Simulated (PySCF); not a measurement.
Radial density of Sg⁹⁷⁺ (seaborgium, charge +97)

TPSS, [He] 2s2 2p5, 2P determinant. Calculation: PySCF 2.14, in an uncontracted even-tempered set (17 s from 95 bohr⁻², ratio 2.2; 14 p from 120 bohr⁻², ratio 2.2; 5 d from 470 bohr⁻², ratio 2.4; 5 f from 700 bohr⁻², ratio 2.4; 4 g from 1100 bohr⁻², ratio 2.4); scalar relativity by spin-free X2C-1e.

```
r (bohr)  4πr²ρ (e/bohr)  4πr²(ρα − ρβ)
  0.0154           110.1        10.4618
  0.0258           140.5        19.8109
  0.0434           136.5        18.5751
  0.0730           37.45         5.2073
   0.123           1.230         0.1878
   0.207        0.001461         0.0003
```

Densities and radii are taken from the X2C orbitals without a picture-change correction, which distorts them close to the nucleus.

Spin-orbit coupling, absent here, splits the open shell strongly.
